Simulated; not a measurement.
A set of 12 reactions (atomization), with CCSD(T)/CBS values in kJ/mol:

```
                                                                         reaction       ΔE
                                `CN[Si](Cl)(Cl)Cl` → C• + 3 Cl• + 4 H• + N• + Si•   3592.6
                                                  `FC1CCCCC1` → 6 C• + F• + 11 H•   7431.5
                                            `C[CH2][Sn][CH3]` → 3 C• + 8 H• + Sn•   4293.9
             `C[N](C)[Sn]([OH])([N](C)C)[N](C)C` → 6 C• + 19 H• + 3 N• + O• + Sn•  11132.8
                                `[OH][GeH]([OH])[SiH3]` → Ge• + 6 H• + 2 O• + Si•   3197.8
                                      `CO[SiH](C)F` → 2 C• + F• + 7 H• + O• + Si•   4675.4
`FC(F)(F)C1=CC(C(F)(F)F)=[O+][Ga-]([F])([F])[O]1` → 5 C• + 8 F• + Ga• + H• + 2 O•   7641.9
                                            `C[C@@]12CCC[C@@H]1C2` → 7 C• + 12 H•   7973.2
                                     `CN(C)[SiH2]O` → 2 C• + 9 H• + N• + O• + Si•   5174.8
                                     `[InH2][CH]1BO1` → B• + C• + 4 H• + In• + O•   2606.6
                                                  `CCCCSCCCC` → 8 C• + 18 H• + S•  10610.2
                                      `CC(=O)/C=C(\O)C(C)C` → 7 C• + 12 H• + 2 O•   8911.9
```

Computed with an electronic-structure code on PBE0-D4/def2-TZVP structures; ΔE is electronic, products minus reactants. CBS: MP2 limit from def2 TZ/QZ plus the TZ coupled-cluster correction, frozen cores. This one scheme is used for every species, atoms too. For atomizations the MP2-based limit and the directly extrapolated one differ by several kJ/mol either way, and by 10 to 25 for some Ge, Se and Sn compounds, so smaller differences from it don't rank the levels. Functionals use def2-TZVPP. B3LYP here is the variant with VWN-RPA as its local correlation; programs differ in this. Open shells (•) are unrestricted, without spin–orbit coupling. Spin–orbit coupling would lower the free atoms: a little for B, C, Cl, F, O, S, Si; clearly for Ga, Ge; strongly for In, Sn. def2 core potentials past Kr. Bonds to Ga, Ge, In, Sn are less sure, by a few kJ/mol each and by 10 to 20 or more in all where they break to atoms, as the def2 sets lack core-valence functions. Scalar relativity is left out up to krypton. Each species was taken in one conformer, which may not be the lowest.

Task: Give the mean, mean absolute and largest difference (level minus CCSD(T)/CBS, kJ/mol) for: BLYP-D4, PBE0-D4, B3LYP-D4, ωB97X-V, ωB97M-V, PBE, r2SCAN, r2SCANh, BHLYP, CCSD(T)/def2-SVP, MP2/def2-TZVPP, SCS-MP2/def2-TZVPP, SCS-MP2/def2-QZVPP, CCSD/CBS(def2). (Best estimate.)

Result: Computed: 
```
             level    mean  mean absolute  largest
           BLYP-D4   -21.3           35.7    -67.4
           PBE0-D4    27.4           50.4    109.6
          B3LYP-D4   -12.6           17.0    -63.0
           ωB97X-V    16.6           19.1     46.9
           ωB97M-V    14.8           22.5     38.9
               PBE   104.3          110.5    364.5
            r2SCAN     5.9           32.8    100.4
           r2SCANh   -34.4           34.7   -144.6
             BHLYP  -245.7          245.7   -564.4
  CCSD(T)/def2-SVP  -310.4          310.4   -625.5
    MP2/def2-TZVPP   -42.8           80.1    223.7
SCS-MP2/def2-TZVPP   -89.6           89.6   -192.8
SCS-MP2/def2-QZVPP    14.8           19.5     94.5
    CCSD/CBS(def2)   -98.6           98.6   -203.5
```

The largest T1 diagnostic in the set is 0.016, for `[InH2][CH]1BO1` (customary mark 0.02).

CCSD(T)/CBS is a level of theory with its own doubt, and the functionals carry their triple-zeta basis error, so these figures describe this set and don't rank the functionals.

Wall times of runs on species here (8 to 30 atoms): BLYP-D4/def2-TZVPP single point (12 runs), 1.2 to 36 s each on 2 to 11 threads, plus one NVIDIA H100 GPU for 6 of the runs; B3LYP-D4/def2-TZVPP single point (12 runs), 2.8 to 19 s each on 2 to 11 threads, plus one NVIDIA H100 GPU for 6 of the runs; wB97X-V/def2-TZVPP single point (12 runs), 4.4 to 19 s each on 2 to 11 threads, plus one NVIDIA H100 GPU for 6 of the runs; CCSD(T)/def2-QZVPP single point, 12 s on one NVIDIA H100 GPU, with 2 threads; PBE0-D4/def2-TZVP relaxation (12 runs), 14 s to 1.8 min each on 2 to 11 threads, plus one NVIDIA H100 GPU for 6 of the runs; PBE0-D4/def2-TZVP vibrational analysis (6 runs), 80 s to 4 min each on 2 to 8 threads. They ran on various AMD EPYC, Arm Neoverse and Intel Xeon processors. The hosts and some GPUs were shared, and the program was a development build.
